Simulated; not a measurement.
Input:

Input:
```yaml
crystal:
  periodic: [false, false, false]
  atoms:
    - {symbol: C, position_ang: [-1.10027630, 0.11721448, 0.11355646]}
    - {symbol: N, position_ang: [0.21721531, -0.02314035, -0.02241819]}
    - {symbol: C, position_ang: [1.38591868, -0.14764449, -0.14303682]}
    - {symbol: H, position_ang: [-1.62895613, -0.53962820, 0.78765224]}
    - {symbol: H, position_ang: [-1.60540531, 0.88419074, -0.45384278]}
basis:
  gaussian:
    orbitals: 6-31G*
hamiltonian:
  xc: {name: PBE0}
magnetization: {spin_polarized: true, initial_magnetization: 1}
```

### Question
Predict the final energy.

### Answer
-131.89449 Eh (PBE0/6-31G*).

It need not be the lowest isomer of its formula.
